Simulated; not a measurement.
Coulomb parameter of the 5f shell of the einsteinium ion Es+ in the model configuration [Rn] 5f11 7s1, as a second difference U = [E(n + 1) + E(n - 1) - 2 E(n)] / (1)^2 with all orbitals relaxed. "Bare": the charge of the atom changes with n. "Screened": the 7s shell takes up the change at fixed total charge, which measures U(5f,5f) + U(7s,7s) - 2 U(5f,7s). Calculated with a radial shooting solver on a logarithmic mesh with Libxc functionals: scalar-relativistic Kohn-Sham, PBE, spin-unpolarised, spherical densities, finite nucleus; Fermi nuclear charge, rms radius 5.85 fm (estimated from 0.836 A^(1/3) + 0.57 fm).

start: configuration [Rn] 5f11 7s1; E - E(n) (eV) 0.000
bare +1: configuration [Rn] 5f12 7s1; E - E(n) (eV) -5.484
bare -1: configuration [Rn] 5f10 7s1; E - E(n) (eV) 18.056
screened +1: configuration [Rn] 5f12; E - E(n) (eV) -0.048
screened -1: configuration [Rn] 5f10 7s2; E - E(n) (eV) 3.987

U(bare) = 12.572 eV, U(screened by 7s) = 3.939 eV, against the Slater integral F0(5f,5f) = 21.721 eV with frozen orbitals.

Run times: 5 timed runs behind this needed 0.23 to 1.3 s of wall time each (median 0.25 s), on one thread (processor not recorded).
